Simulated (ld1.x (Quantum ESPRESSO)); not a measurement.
## Configuration tests for Np (Z = 93) (TM)

| Item | Value |
| --- | --- |
| Element | Np (Z = 93) |
| Generator | ld1.x (Quantum ESPRESSO) 7.5 |
| Type | norm-conserving Troullier–Martins (Kleinman–Bylander form) |
| Functional | PBE |
| Relativity | fully relativistic |
| Frozen core | [Rn] |
| Valence charge | 7 |
| Reference configuration | 5f4 6d1 7s2 7p0 |
| Partial waves | 7p (bound, empty): rc 3.70 bohr; 6d (bound): rc 3.15 bohr; 5f (bound): rc 1.70 bohr; 7s (bound): rc 3.70 bohr |
| Local potential | the s channel |
| Core correction | Bessel-smoothed model core inside 1.80 bohr |

Open shells are filled in proportion to 2j + 1 (rel_dist='average').

Energies are relative to the spin-unpolarised reference configuration 5f4 6d1 7s2 7p0; without spin polarisation the order of configurations can differ from experiment. The frozen-core shift is the all-electron ΔE with the core orbitals held at their reference shape minus the fully relaxed ΔE.

```json
{"valence configuration": "5f4 6d1 7s1 7p0", "charge": "+1", "ΔE all-electron (eV)": "6.826", "error AE − PS (meV)": "-8.8", "frozen-core shift (meV)": "+6.2"}
{"valence configuration": "5f4 6d1 7s0 7p0", "charge": "+2", "ΔE all-electron (eV)": "19.082", "error AE − PS (meV)": "-69", "frozen-core shift (meV)": "+48"}
{"valence configuration": "5f4 6d0 7s0 7p0", "charge": "+3", "ΔE all-electron (eV)": "37.400", "error AE − PS (meV)": "-300", "frozen-core shift (meV)": "+294"}
{"valence configuration": "5f4 6d1 7s1.5 7p0", "charge": "+0.5", "ΔE all-electron (eV)": "2.771", "error AE − PS (meV)": "-1.4", "frozen-core shift (meV)": "+0.9"}
{"valence configuration": "5f5 6d1 7s0 7p0", "charge": "+1", "ΔE all-electron (eV)": "7.496", "error AE − PS (meV)": "-718", "frozen-core shift (meV)": "+269"}
{"valence configuration": "5f4 6d1.5 7s1.5 7p0", "charge": "0", "ΔE all-electron (eV)": "1.034", "error AE − PS (meV)": "-4.8", "frozen-core shift (meV)": "+1.7"}
```

Q: What are ΔE and the potential's error for 5f4 6d1 7s1 7p1?

A: ΔE = 3.211 eV all-electron; the error (AE − PS) is -6.8 meV.

Levels in the configuration 5f4 6d1.5 7s1.5 7p0:

```
   level  all-electron (eV)  pseudo (eV)
5f j=5/2             -4.272       -4.165
5f j=7/2             -3.312       -3.210
6d j=3/2             -2.345       -2.330
6d j=5/2             -1.851       -1.841
7s j=1/2             -4.149       -4.156
```

The run behind this took 4.2 s of wall time on one thread (processor not recorded).
